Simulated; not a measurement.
Reactions of `N[SiH2][SiH](O)O`.

Gas-phase electronic energies from the program, PBE0-D4/def2-TZVP geometries. CCSD(T)/CBS is the MP2 limit (def2-TZVPP, def2-QZVPP) plus CCSD(T) − MP2 in def2-TZVPP, frozen cores. This one scheme is used for every species, atoms too. For atomizations the MP2-based limit and the directly extrapolated one differ by several kJ/mol either way, and by 10 to 25 for some Ge, Se and Sn compounds, so smaller differences from it don't rank the levels. No spin–orbit coupling; open shells (•) take unrestricted orbitals. Spin–orbit coupling would lower the free atoms: a little for O, Si. One conformer a species, not always the lowest.

(1) Order these by ΔE at CCSD(T)/CBS, lowest first. (An estimate is asked.)
A. `N[SiH2][SiH](O)O` + `S[SiH2]Cl` → `O[SiH](O)S[SiH2]Cl` + `N[SiH3]`
B. `N[SiH2][SiH](O)O` + `CC(N)N` → `O[SiH](O)[SiH3]` + `NCC(N)N`
C. `N[SiH2][SiH](O)O` + H–F → `O[SiH](O)[SiH2]F` + NH₃
D. `N[SiH2][SiH](O)O` → 7 H• + N• + 2 O• + 2 Si•
E. `N[SiH2][SiH](O)O` → `N[SiH](O)O` + `[SiH2]`
F. `N[SiH2][SiH](O)O` + `CS[SiH3]` → `N[SiH2]CS[SiH3]` + `O[SiH2]O`
G. `N[SiH2][SiH](O)O` + CH₄ → `C[SiH2][SiH](O)O` + NH₃
H. `N[SiH2][SiH](O)O` + H–F → `N[SiH2][SiH](O)F` + H₂O

Largest T1 diagnostic: 0.014, for `[SiH2]`.

## Answers

(1) A (-21.4 kcal/mol), C (-18.5 kcal/mol), H (-9.5 kcal/mol), F (-4.3 kcal/mol), G (+11.7 kcal/mol), B (+26.3 kcal/mol), E (+45.8 kcal/mol), D (+1012.2 kcal/mol).

Wall times of runs on species here (2 to 14 atoms): PBE0-D4/def2-TZVPP single point (19 runs), 0.15 to 15 s each on 2 to 4 threads, plus one NVIDIA H100 GPU for one of the runs; PBE0-D4/def2-TZVP vibrational analysis (15 runs), 0.8 s to 3.5 min each on 2 to 4 threads, plus one NVIDIA H100 GPU for 2 of the runs. They ran on various AMD EPYC, Arm Neoverse and Intel Xeon processors (where recorded). Some hosts and some GPUs were shared, and the program was a development build.
